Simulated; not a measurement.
`F[SiH2]N[SiH2]` radical. The species carries charge 0 and has multiplicity 2.

Z-matrix (Å, degrees):
```
Si
N 1 1.712
F 1 1.600 2 112.4
H 1 1.477 2 108.4 3 117.9
H 1 1.480 2 109.2 3 -117.5
Si 2 1.736 1 128.4 3 -87.1
H 2 1.012 1 115.7 3 82.6
H 6 1.490 2 106.6 1 -21.1
H 6 1.494 2 109.5 1 -141.2
```

Q: What are the harmonic wavenumbers in cm⁻¹ at PBE0-D4/def2-TZVP (finite differences of forces, unscaled)? (An estimate is asked.)

A: The calculation gave: 59, 118, 195, 302, 445, 599, 637, 751, 769, 825, 868, 898, 936, 950, 968, 1202, 2161, 2208, 2251, 2271, 3595.

Q: Is this a minimum?

A: Yes, all 21 modes are real.

Q: Give the ideal-gas thermochemistry at 298.15 K and 1 bar (rigid rotor, harmonic oscillator; point group C1, symmetry number 1).

A: Zero-point energy 137.6 kJ/mol; H(298) − E = 157.0 kJ/mol; entropy 340.7 J/(mol·K), of which translation 165.5, rotation 109.9, vibration 59.5, electronic 5.8; G(298) − E = 55.4 kJ/mol. Modes under 100 cm⁻¹ are hindered rotations or soft bends, so the harmonic entropy is rough.

Q: And at 400, 500, 600, 800 and 1000 K?

A: 
| T (K) | H − E (kJ/mol) | S (J/mol/K) | G − E (kJ/mol) |
| --- | --- | --- | --- |
| 400 | 168.0 | 372.3 | 19.0 |
| 500 | 180.5 | 400.1 | -19.6 |
| 600 | 194.2 | 425.2 | -60.9 |
| 800 | 224.7 | 468.9 | -150.4 |
| 1000 | 257.8 | 505.8 | -248.0 |

Q: Rotational constants (cm⁻¹)?

A: 0.4084, 0.06942, 0.06544.

Wall times of runs on this molecule (9 atoms): PBE0-D4/def2-TZVP relaxation, 39 s; PBE0-D4/def2-TZVP vibrational analysis, 1.8 min. They ran on 4 threads of Arm Neoverse V1. The hosts were shared with other jobs. The program was a development build.
